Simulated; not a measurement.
Someone proposes this structure and relaxes it. Ti(O)2 (intended: bonds Ti1–O2, Ti1–O3), bond Ti1-O2 stretched by 0.5 A.

```xyz
3

Ti    -0.1270    -0.0245     0.1051
O      1.4850     0.2867    -1.2319
O     -1.3580    -0.2622     1.1267
```
Charge 0, spin multiplicity 3.

Question: What does the optimisation end at, by PBE/def2-TZVP, unrestricted?

Answer: After 10 energy evaluations the energy has fallen by 75.7 kJ/mol and the intended bonds are there. The end point (D∞h): saddle of order 2, 118i, 118i cm⁻¹. The lowest imaginary mode moves mainly O3, O2, Ti1.
Followed downhill from there, the structure relaxes by a further 45.4 kJ/mol and now the bonds are those of the previous point (now against before: sorted bond angles differing by up to 84°). The end point (C2v): minimum.

Final geometry:
```xyz
3

Ti     0.4266    -0.0133     0.5111
O      0.6660     0.1956    -1.1582
O     -1.2633    -0.1768     0.4426
```

At the end point <S²> = 2.01. The multiplicity was held at 3; other spin states were not compared, and one may lie lower. Bonds are judged by distance (1.2 times the sum of covalent radii, 1.32 for bridging hydrogen, 1.5 where pieces are held stiffly; atoms across a flat four-ring of two O, N, S or halogen bridges, and doubly bridged s-block atoms, are not joined).
